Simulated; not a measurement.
The numbers below are computed, except where a source is named.
Charge is removed step by step from the 6d level of Np+, starting from [Rn] 5f4 6d1 7s1. Level of theory: scalar-relativistic Kohn-Sham, PBE, spin-unpolarised, spherical densities, point nucleus (a radial shooting solver on a logarithmic mesh with Libxc functionals).

removed (e) = 0: E - E(0) (eV) 0.000; eigenvalue (eV) -7.896; E minus straight line (eV) 0.000
removed (e) = 0.25: E - E(0) (eV) 2.192; eigenvalue (eV) -9.656; E minus straight line (eV) -0.692
removed (e) = 0.5: E - E(0) (eV) 4.833; eigenvalue (eV) -11.491; E minus straight line (eV) -0.934
removed (e) = 0.75: E - E(0) (eV) 7.941; eigenvalue (eV) -13.395; E minus straight line (eV) -0.709
removed (e) = 1: E - E(0) (eV) 11.533; eigenvalue (eV) -15.360; E minus straight line (eV) 0.000

Removing the whole electron costs 11.533 eV by Delta-SCF, against 7.896 eV from minus the eigenvalue at the starting occupation. Slater's transition state (half an electron removed) gives 11.491 eV. Integrating minus the eigenvalue over the occupation (Janak's theorem) gives 11.537 eV. In this scalar-relativistic scheme the density is built from large components alone, so the theorem holds only approximately. The mean slope of the eigenvalue, de/dn, is 7.46 eV per electron.

Timing: 5 timed runs behind this took 0.21 to 0.22 s of wall time each (median 0.21 s), on one thread (processor not recorded).
